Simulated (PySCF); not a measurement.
# Electronic absorption of C4H10OSi

Species: C4H10OSi.
Atom-mapped SMILES: `[CH3:1][SiH2:2][O:3][CH:4]1[CH2:5][CH2:6]1` (hydrogens: H7, H8, H9 on C1; H10, H11 on Si2; H12 on C4; H13, H14 on C5; H15, H16 on C6)

Theory: TDDFT B3LYP/def2-SVPD, vertical, gas phase, core orbitals frozen in the response (PySCF 2.14.0, density-fitted response routines). Isolated species at its PBE0-D3(BJ)/def2-SVP geometry (one conformer only). Torsions of this conformer, `[CH3:1][SiH2:2][O:3][CH:4]1[CH2:5][CH2:6]1`: C1–Si2–O3–C4 -178°, Si2–O3–C4–C5 -148°.

Task: What does the calculation give for the low-lying excited states?

Result: 

```json
{"state": "S1", "E (eV)": "6.82", "E (kJ/mol)": "658", "λ (nm)": "181.9", "f": "0.0026", "main configurations (H = HOMO, L = LUMO)": "H→L+1 (95%)"}
{"state": "S2", "E (eV)": "6.93", "E (kJ/mol)": "669", "λ (nm)": "178.8", "f": "0.0041", "main configurations (H = HOMO, L = LUMO)": "H→L (93%)"}
{"state": "S3", "E (eV)": "7.28", "E (kJ/mol)": "702", "λ (nm)": "170.3", "f": "0.010", "main configurations (H = HOMO, L = LUMO)": "H-1→L+1 (77%), H→L+2 (9%)"}
{"state": "S4", "E (eV)": "7.39", "E (kJ/mol)": "713", "λ (nm)": "167.7", "f": "0.031", "main configurations (H = HOMO, L = LUMO)": "H→L+2 (78%), H-1→L+1 (11%)"}
{"state": "S5", "E (eV)": "7.42", "E (kJ/mol)": "716", "λ (nm)": "167.1", "f": "0.0061", "main configurations (H = HOMO, L = LUMO)": "H-1→L (86%)"}
{"state": "S6", "E (eV)": "7.49", "E (kJ/mol)": "722", "λ (nm)": "165.6", "f": "0.0053", "main configurations (H = HOMO, L = LUMO)": "H→L+3 (62%), H→L+4 (25%)"}
```

The lowest singlet lies at 6.82 eV (182 nm, vacuum ultraviolet) and is very weak; its leading configuration is HOMO→LUMO+1 (95%). The most intense listed level is S4 at 7.39 eV (168 nm, f = 0.031), 0.58 eV above S1. Löwdin shares by element: HOMO carbon 49% or more, oxygen 34% (atoms not listed hold the other 17%); LUMO silicon 28%, carbon 22% or more, hydrogen 18% or more (atoms not listed hold the other 32%). Orbital energies (eV): HOMO-3 -8.86, HOMO-2 -8.71, HOMO-1 -7.74, HOMO -7.29, LUMO 0.42, LUMO+1 0.54, LUMO+2 0.98. The oscillator strengths of these states sum to 0.059; summed over the whole spectrum of an exact calculation they would give the number of electrons, 56 (Thomas–Reiche–Kuhn). Of the 6 states listed, 2 reach f = 0.01 and none stays under 0.0005. The window holds the lowest 6 singlets.

The TDDFT B3LYP/def2-SVPD run behind this (16 atoms in its input) took 71 s on one thread (processor not recorded).
